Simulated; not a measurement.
Reactions of C3H7BO, SMILES `BC1(O)CC1`.

Program: an electronic-structure code. Geometries: PBE0-D4/def2-TZVP. ΔE: electronic, gas phase. CCSD(T)/CBS is the MP2 limit (def2-TZVPP, def2-QZVPP) plus CCSD(T) − MP2 in def2-TZVPP, frozen cores. This one scheme is used for every species, atoms too. No spin–orbit coupling; open shells (•) take unrestricted orbitals. Spin–orbit coupling would lower the free atoms: a little for B, C, O. Bonds to Br are less sure, by a few kJ/mol each and by 10 to 20 or more in all where they break to atoms, as the def2 sets lack core-valence functions. Scalar relativity is left out up to krypton. Each species was taken in one conformer, which may not be the lowest.

```csv
reaction,MP2/CBS(def2) (kcal/mol),CCSD(T)/CBS(def2) (kcal/mol)
`BC1(O)CC1` + `C[SiH](O)Br` → `BO[SiH](C)Br` + `OC1CC1`,-24.0,-25.6
`BC1(O)CC1` + `C=C(S)Cl` → `BSC(=C)Cl` + `OC1CC1`,-16.1,-16.8
`BC1(O)CC1` + `BNC` → `BN(B)C` + `OC1CC1`,-15.5,-16.4
`BC1(O)CC1` → B• + 3 C• + 7 H• + O•,1149.1,1126.0
`BC1(O)CC1` + H–F → `OC1(F)CC1` + BH₃,25.6,21.7
`BC1(O)CC1` + H₂ → `OC1CC1` + BH₃,6.3,3.9
`BC1(O)CC1` → `CC1CB1O`,-40.4,-40.7
```

Largest T1 diagnostic: 0.014, for B•.

Wall-clock times of runs on species here (2 to 12 atoms): PBE0-D4/def2-TZVPP single point (13 runs), 0.05 to 3.4 s each; PBE0-D4/def2-TZVP vibrational analysis (10 runs), 0.15 s to 2.3 min each. They ran on 2 to 4 threads of various AMD EPYC, Arm Neoverse and Intel Xeon processors (where recorded). Some hosts were shared, so the times are rough. The program was a development build.
